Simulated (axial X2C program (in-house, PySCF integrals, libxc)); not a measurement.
Values are calculated unless marked as measured or tabulated.
# AtBr: input and output of an EOM-EE-CCSD run

Program: an in-house all-electron X2C program for linear molecules (integrals from PySCF).

Input and command:
```json
{"zs": [85, 35], "q": 0, "bas": ["dyall-acv3z", "dyall-acv3z"], "r0": 2.61, "eom": "ee", "thr": -1.0, "nmax": 88}
```
```bash
python soeom.py task.json out
```

Keys: zs atomic numbers; q charge; bas basis sets; r0 starting distance in Å; eom kind of EOM run; thr threshold in hartree for freezing inner shells (an s shell follows its p shell); nmax most natural virtual spinors.

Output at R = 2.630 Å (near the PBE0 minimum at charge 0 of the determinant lowest at the starting distance; the state shown can have its own minimum elsewhere), reference AtBr:

```
two-component X2C + atomic mean field  HF
basis functions 282  fitting functions 1540  grid points 5802
iter        total energy     max residual
   1     -25481.261207671     3.53e+01
   2     -25482.029231384     6.58e-01
   3     -25482.033033980     2.60e-02
   4     -25482.033183962     4.61e-02
   5     -25482.033229270     5.85e-03
   6     -25482.033231815     2.76e-03
   7     -25482.033232304     8.31e-04
   8     -25482.033232368     3.24e-04
   9     -25482.033232374     3.53e-05
  10     -25482.033232374     3.74e-05
  11     -25482.033232375     9.12e-06
  12     -25482.033232375     7.40e-06
  13     -25482.033232375     3.98e-06
  14     -25482.033232375     4.47e-07
converged
one-electron -36021.56256344  Coulomb 10470.95389010  exact exchange -506.05491143  xc functional 0.00000000  nuclear repulsion 598.59399334  atomic mean-field constant -23.96364094
correlated 14  virtual 310  natural virtual 88  E(MP2) -0.292979672  MP2 remainder -0.048597831
iter   CCSD correlation   residual
   1     -0.261978252   1.10e-01
   2     -0.268877005   4.09e-02
   3     -0.269871837   1.45e-02
   4     -0.269896763   5.67e-03
   5     -0.269918079   1.92e-03
   6     -0.269915760   7.15e-04
   7     -0.269916049   2.86e-04
   8     -0.269918802   1.50e-04
   9     -0.269917828   8.35e-05
  10     -0.269917714   4.32e-05
  11     -0.269917341   1.95e-05
  12     -0.269917343   8.76e-06
(T) -0.009693562  T1 0.0166  D1 0.0348  max T2 0.054
EOM-EE-CCSD roots
2*Omega      energy/Eh   energy/eV  one-particle weight
    0       0.09880207      2.6885      0.943
    0       0.10939633      2.9768      0.931
    0       0.14864371      4.0448      0.939
    0       0.18021767      4.9040      0.927
    0       0.21076450      5.7352      0.940
    2       0.06519764      1.7741      0.947
    2       0.10654375      2.8992      0.938
    2       0.13950889      3.7962      0.917
    2       0.15360262      4.1797      0.925
    4       0.05864941      1.5959      0.948
    4       0.13571415      3.6930      0.921
    4       0.21409153      5.8257      0.949
    6       0.26358923      7.1726      0.945
```
T1 in the output is the amplitude norm over the root of the electron number; divide by √2 for the Lee–Taylor value.

Reference electrons by ω block (each with its −ω partner): 1/2: 35, 3/2: 18, 5/2: 6, 7/2: 1. Root energies count from the CCSD energy of the reference. All roots sought are printed; those with a small one-particle weight need a further excitation, are placed far too high, and may in truth lie low or lowest. Inner shells are frozen, and levels at this size can be off by some tenths of an eV.

Run time: the run behind this (2 atoms in its input) took 40 s of wall time on one thread of Arm Neoverse V1. The host was shared, so the time is rough.
